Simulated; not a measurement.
Results of a calculation; reference values are marked as such.
Task: Neutral lawrencium is in [Rn] 5f14 6d1 7s2. Level of theory: scalar-relativistic Kohn-Sham, PBEsol, spin-polarised, spherical densities, finite nucleus; Fermi nuclear charge, rms radius of each element as measured or else 0.836 A^(1/3) + 0.57 fm (a radial shooting solver on a logarithmic mesh with Libxc functionals). Open shells are filled with parallel spins first. One electron is removed from 6p, 7s, 5f, 6d in turn, with full relaxation. Which removal costs least, and what does each cost?

Result: 6d 4.641 eV; 7s 7.401 eV; 5f 17.989 eV; 6p 34.436 eV. The 6d electron leaves first.

Time and hardware: 5 timed runs behind this took 0.83 to 1.1 s of wall time each (median 0.9 s), on one thread (processor not recorded).
